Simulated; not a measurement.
Reactions of `C=C(Cl)[SiH2][AlH2]`.

Gas-phase electronic energies from the program, PBE0-D4/def2-TZVP geometries. CBS: MP2 limit from def2 TZ/QZ plus the TZ coupled-cluster correction, frozen cores. This one scheme is used for every species. Functionals use def2-TZVPP. Elements past krypton have def2 core potentials. For Sn outer-core shells are correlated without core-valence functions, which leaves a few kJ/mol of doubt a bond. One conformer a species, not always the lowest. Close contacts that the SMILES don't draw, and that count in the energies: Al···Cl 2.59 Å in `C=C(Cl)[SiH2][AlH2]`; H···Al 1.96 Å in `[AlH2][SiH2][CH2][SnH3]`; O···B 1.68 Å in `BCO`; H···Al 1.99 Å in `[AlH2][SiH2][SiH]1C[SiH2]1`.

| reaction | CCSD(T)/CBS(def2) (kJ/mol) |
| --- | --- |
| `C=C(Cl)[SiH2][AlH2]` + H₂O → `O[SiH2][AlH2]` + `C=CCl` | ? |
| `C=C(Cl)[SiH2][AlH2]` + `BSBC` → `CB[SiH2][AlH2]` + `BSC(=C)Cl` | ? |
| `C=C(Cl)[SiH2][AlH2]` + H₂S → `C=C(S)Cl` + `[AlH2][SiH3]` | 63 |
| `C=C(Cl)[SiH2][AlH2]` + `S[SiH]1C[SiH2]1` → `C=C(Cl)[SiH2]S` + `[AlH2][SiH]1C[SiH2]1` | ? |
| `C=C(Cl)[SiH2][AlH2]` + `N[CH2][SnH3]` → `[AlH2][SiH2][CH2][SnH3]` + `C=C(N)Cl` | -60 |
| `C=C(Cl)[SiH2][AlH2]` + `BCO` → `BCO[SiH2][AlH2]` + `C=CCl` | -52 |
| `C=C(Cl)[SiH2][AlH2]` + PH₃ → `[AlH2][SiH2]P` + `C=CCl` | -5 |
| `C=C(Cl)[SiH2][AlH2]` + `N[SiH]1C[SiH2]1` → `[AlH2][SiH2][SiH]1C[SiH2]1` + `C=C(N)Cl` | 59 |
| `C=C(Cl)[SiH2][AlH2]` + CH₃NH₂ → `NC[SiH2][AlH2]` + `C=CCl` | 36 |
| `C=C(Cl)[SiH2][AlH2]` + HCl → `[AlH2][SiH2]Cl` + `C=CCl` | -71 |

Q: Fill in the missing values. (An estimate is asked.)

A: Computed: `C=C(Cl)[SiH2][AlH2]` + H₂O → `O[SiH2][AlH2]` + `C=CCl`: -52.0 kJ/mol; `C=C(Cl)[SiH2][AlH2]` + `BSBC` → `CB[SiH2][AlH2]` + `BSC(=C)Cl`: +140.1 kJ/mol; `C=C(Cl)[SiH2][AlH2]` + `S[SiH]1C[SiH2]1` → `C=C(Cl)[SiH2]S` + `[AlH2][SiH]1C[SiH2]1`: -38.3 kJ/mol.

Largest T1 diagnostic: 0.015, for `[AlH2][SiH]1C[SiH2]1`.

Wall times of runs on species here (2 to 14 atoms): PBE0-D4/def2-TZVPP single point (26 runs), 0.2 to 9 s each; PBE0-D4/def2-TZVP relaxation (26 runs), 0.6 s to 1.8 min each; CCSD(T)/def2-TZVPP single point (26 runs), 0.25 s to 11 min each; PBE0-D4/def2-TZVP vibrational analysis (21 runs), 0.8 s to 6.6 min each. They ran on 2 to 4 threads of various AMD EPYC, Arm Neoverse and Intel Xeon processors (where recorded). Some hosts were shared, so the times are rough. The program was a development build.
